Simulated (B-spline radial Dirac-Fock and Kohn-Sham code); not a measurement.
**Compton profile of Rn¹⁴⁺**

System: Rn¹⁴⁺, [Xe] 4f14 5d4.

Input file task.json (cfg lists n, l and occupation; rrms is the nuclear radius in fm):

```json
{"items": [{
  "Z": 86,
  "q": 14,
  "cfg": [[1, 0, 2], [2, 0, 2], [2, 1, 6], [3, 0, 2], [3, 1, 6], [3, 2, 10], [4, 0, 2], [4, 1, 6], [4, 2, 10], [4, 3, 14], [5, 0, 2], [5, 1, 6], [5, 2, 4]],
  "A": 222,
  "rrms": 5.6915,
  "do": ["scatter"],
  "s": [0.0, 0.05, 0.1, 0.15, 0.2, 0.25, 0.3, 0.35, 0.4, 0.45, 0.5, 0.6, 0.7, 0.8, 0.9, 1.0, 1.1, 1.2, 1.4, 1.6, 1.8, 2.0, 2.5, 3.0, 3.5, 4.0, 5.0, 6.0],
  "pz": [0, 0.1, 0.2, 0.3, 0.4, 0.5, 0.6, 0.8, 1.0, 1.2, 1.4, 1.6, 1.8, 2.0, 2.5, 3.0, 4.0, 5.0, 7.0, 10.0, 15.0, 20.0, 30.0, 40.0, 60.0, 100.0],
  "hv_scatter": [1000, 5000, 8047.8, 10000, 50000, 100000, 500000, 1000000]
}]}
```

Command: `python xray_run.py task.json out`

Calculated with a B-spline atomic structure program, using the impulse approximation on configuration-average Dirac-Fock orbitals. pz is in atomic units of momentum; subshell profiles are per electron, for a selection of subshells; open shells are spread over both j values by their weights.

```
 pz   J total   J 2s1/2   J 2p1/2   J 4p1/2   J 5d5/2
  0     5.248    0.0294    0.0142    0.0812     0.155
0.3     5.228    0.0294    0.0142    0.0812     0.155
0.4     5.211    0.0294    0.0142    0.0812     0.155
0.5     5.190    0.0294    0.0142    0.0812     0.155
0.6     5.164    0.0294    0.0142    0.0812     0.155
0.8     5.095    0.0293    0.0142    0.0812     0.155
  1     5.005    0.0293    0.0142    0.0811     0.154
1.2     4.891    0.0293    0.0142    0.0809     0.153
1.4     4.755    0.0292    0.0142    0.0806     0.150
1.6     4.599    0.0291    0.0142    0.0802     0.146
1.8     4.426    0.0291    0.0142    0.0796     0.139
  2     4.242    0.0290    0.0142    0.0788     0.130
2.5     3.773    0.0287    0.0142    0.0759     0.102
  3     3.352    0.0285    0.0142    0.0716    0.0694
  4     2.766    0.0278    0.0142    0.0589    0.0236
  5     2.378    0.0269    0.0142    0.0434   0.00873
  7     1.690    0.0247    0.0141    0.0177   0.00676
 10    0.9769    0.0206    0.0139   0.00584   0.00261
 15    0.4837    0.0135    0.0131   0.00464  0.000465
 20    0.2733   0.00770    0.0116   0.00174  0.000419
 30    0.1080   0.00199   0.00763  0.000320  0.000137
 40   0.05126  0.000795   0.00436  0.000289  3.15e-05
 60   0.01665  0.000683   0.00126  0.000106  2.08e-06
100  0.003742  0.000282  0.000146  1.16e-05    < 1e-6
```

J(0) = 5.248. The 5p3/2 subshell gives the largest part, 14 %.

Mean momentum ⟨p⟩ by subshell (a.u.): 1s1/2 98.3, 2s1/2 35.0, 2p1/2 45.7, 2p3/2 38.2, 3s1/2 17.5, 3p1/2 20.9, 3p3/2 18.6, 3d3/2 22.4, 3d5/2 21.7, 4s1/2 9.26, 4p1/2 10.4, 4p3/2 9.49, 4d3/2 10.6, 4d5/2 10.3, 4f5/2 11.1, 4f7/2 10.9, 5s1/2 4.57, 5p1/2 4.94, 5p3/2 4.57, 5d3/2 4.74, 5d5/2 4.64.
